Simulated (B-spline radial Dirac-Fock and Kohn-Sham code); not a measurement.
## The M5 (3d5/2) level from Os to Pu

Level of theory: Dirac-Fock energy differences between relaxed states, corrected for Breit and QED terms; a radial B-spline solver. Free neutral atoms, energies in eV. Correlation energy is missing from these numbers. Relaxation, Breit and QED are contributions to the binding energy. "Screened" places the removed electron in the lowest shell with room, a model of an edge from the Fermi level; tabulated edges (Elam, Ravel and Sieber 2002) are for the standard state, and for monatomic gases they compare with the unscreened value. A dash: no value, or a hole state left out as unreliable.

```tsv
Z	element	binding	relaxation	Breit	QED	screened	tabulated edge
76	Os	1972.1	-33.8	-2.39	0.15	1961.1	1960
77	Ir	2052.3	-34.0	-2.53	0.16	–	2040
79	Au	2213.8	-34.9	-2.85	0.16	2205.5	2206
80	Hg	2303.1	-34.8	-3.01	0.18	2298.1	2295
81	Tl	2396.4	-35.0	-3.17	0.18	2390.2	2389
82	Pb	2491.7	-35.0	-3.35	0.19	2484.3	2484
83	Bi	2589.0	-35.1	-3.53	0.20	2580.5	2580
84	Po	2688.3	-35.2	-3.73	0.21	2678.5	2683
85	At	2789.7	-35.2	-3.92	0.22	2778.6	2787
86	Rn	2893.0	-35.3	-4.13	0.22	2889.5	2892
87	Fr	3003.2	-35.5	-4.35	0.24	2998.9	3000
88	Ra	3115.5	-35.5	-4.58	0.25	3112.1	3105
89	Ac	3228.4	-35.9	-4.82	0.26	3223.1	3219
90	Th	3343.0	-36.2	-5.07	0.26	3336.8	3332
91	Pa	3448.1	-37.5	-5.37	0.26	3442.7	3442
92	U	3559.9	-38.1	-5.65	0.26	3554.4	3552
93	Np	3672.9	-38.6	-5.94	0.27	3667.5	3664
94	Pu	3781.9	-39.8	-6.26	0.26	3777.4	3775
```

Q: With what power of Z do the binding energy and the Breit term grow over this range?

A: Between the end points the binding energy grows as Z^3.06 and the Breit term as Z^4.54.

Values without a named source are computed, but for edge energies of neutral atoms, which are taken from tables.
